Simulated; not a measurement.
Be III, configuration [He].

Calculated with a radial shooting solver on a logarithmic mesh with Libxc functionals: scalar-relativistic Kohn-Sham, BLYP, spin-polarised, spherical densities, finite nucleus; Fermi nuclear charge, rms radius 2.519 fm.

Energy parts (eV):
part                    energy
total                 -371.511
kinetic                370.431
electron-nucleus      -802.519
Hartree                123.360
exchange-correlation   -62.784

Orbitals (lengths in bohr, moments of r in powers of bohr; <r^-3> diverges for s and p1/2):
orbital  occ.  eigenvalue (eV)  <r^-3>     <r>
1s          2        -132.7061       -  0.4173

The highest occupied level is 1s at -132.71 eV. The electron density at the nucleus is 35.16 e/bohr^3 (large components only).

Timing: the calculation behind this took 0.14 s of wall time on one thread (processor not recorded).
